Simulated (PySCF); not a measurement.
Computed IR spectrum (relative IR intensity) of a molecule C2H7FOSi. The structure is a stationary point at PBE0-D3(BJ)/def2-SVP. The values are those of a single conformer. Level of theory: PBE0-D3(BJ)/def2-SVP (PySCF). Frequencies are harmonic and unscaled.

Lines under 2 % of the strongest are left out, and lines within 2 cm⁻¹ are merged.

ν (cm⁻¹): 81 (vw), 217 (w), 235 (w), 307 (s), 326 (w), 615 (vw), 675 (m), 713 (m), 766 (m), 788 (m), 848 (w), 884 (vs), 947 (vs), 1128 (m), 1187 (m), 1269 (m), 1376 (w), 1429 (vw), 1473 (vw), 2260 (s), 2969 (m), 3017 (m), 3883 (m) (against the strongest line: vs over 80 %, s over 45 %, m over 15 %, w over 4 %, vw less)

Pick the molecule that these values belong to.
(A) C[Si@H](F)CO
(B) COC[SiH2]F
(C) OC[C@H](F)[SiH3]
(D) OC[SiH2]CF

A, C[Si@H](F)CO
